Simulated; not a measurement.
Reactions of C2H9NSi2, SMILES `CC([SiH3])=N[SiH3]`.

Computed with an electronic-structure code on PBE0-D4/def2-TZVP structures; ΔE is electronic, products minus reactants. CBS: MP2 limit from def2 TZ/QZ plus the TZ coupled-cluster correction, frozen cores. This one scheme is used for every species. Double bonds are as drawn, so ΔE can hold a change between cis and trans. Functionals use def2-TZVPP. B3LYP here is the variant with VWN-RPA as its local correlation; programs differ in this. For As outer-core shells are correlated without core-valence functions, which leaves a few kJ/mol of doubt a bond. Scalar relativity is left out up to krypton. One conformer a species, not always the lowest.

| reaction | PBE-D4 (kcal/mol) | PBE0-D4 (kcal/mol) | B3LYP-D4 (kcal/mol) | ωB97X-V (kcal/mol) |
| --- | --- | --- | --- | --- |
| `C/C([SiH3])=N\[SiH3]` + `BN[SiH3]` → `BN([SiH3])[SiH3]` + `CC(=N)[SiH3]` | -1.7 | -2.4 | -1.7 | -3.2 |
| `C/C([SiH3])=N\[SiH3]` + `B1CN1` → `[SiH3]N1BC1` + `C/C=N\[SiH3]` | -17.9 | -19.5 | -20.7 | -20.8 |
| `C/C([SiH3])=N\[SiH3]` + `COCCCl` → `[SiH3]OCCCl` + `C/N=C(\C)[SiH3]` | -15.9 | -17.0 | -17.0 | -18.1 |
| `C/C([SiH3])=N\[SiH3]` + `F[SiH](F)S` → `F[SiH](F)S[SiH3]` + `CC(=N)[SiH3]` | -9.3 | -9.6 | -7.4 | -9.0 |
| `C/C([SiH3])=N\[SiH3]` + `COB(N)O` → `COB(N)O[SiH3]` + `C/C=N\[SiH3]` | -21.2 | -23.2 | -25.4 | -25.4 |
| `C/C([SiH3])=N\[SiH3]` + `NC[SiH2]S` → `NC[SiH2]S[SiH3]` + `C/C=N\[SiH3]` | -19.4 | -20.0 | -18.6 | -19.0 |
| `C/C([SiH3])=N\[SiH3]` + `[AsH3]` → `[SiH3][AsH2]` + `C/C=N\[SiH3]` | -11.5 | -12.2 | -10.5 | -11.1 |
| `C/C([SiH3])=N\[SiH3]` + `OBS` → `OBS[SiH3]` + `CC(=N)[SiH3]` | -7.1 | -6.9 | -4.6 | -5.8 |
| `C/C([SiH3])=N\[SiH3]` + `NCS` → `NCS[SiH3]` + `C/C=N\[SiH3]` | -16.8 | -17.6 | -16.5 | -17.2 |
| `C/C([SiH3])=N\[SiH3]` + `O[SiH2]S[SiH3]` → `O[SiH2]S[SiH2][SiH3]` + `CC(=N)[SiH3]` | 2.4 | 3.2 | 6.7 | 5.5 |

Q: Give the CCSD(T)/CBS values in the same order. (An estimate is asked.)

A: the program gave: -3.9, -21.0, -19.0, -9.2, -25.2, -19.0, -11.2, -6.4, -17.1, 5.5 kcal/mol.

Largest T1 diagnostic: 0.014, for `OBS[SiH3]`.

Wall-clock times of runs on species here (4 to 14 atoms): PBE-D4/def2-TZVPP single point (24 runs), 0.35 to 5.5 s each on 2 to 4 threads, plus one NVIDIA H100 GPU for 2 of the runs; B3LYP-D4/def2-TZVPP single point (24 runs), 0.45 to 10 s each on 2 to 4 threads, plus one NVIDIA H100 GPU for 2 of the runs; PBE0-D4/def2-TZVP relaxation (24 runs), 1.4 s to 2.4 min each on 2 to 4 threads, plus one NVIDIA H100 GPU for 2 of the runs; PBE0-D4/def2-TZVP vibrational analysis (14 runs), 4.7 s to 3.5 min each on 2 to 4 threads. They ran on various AMD EPYC, Arm Neoverse and Intel Xeon processors (where recorded). Some hosts and some GPUs were shared, and the program was a development build.
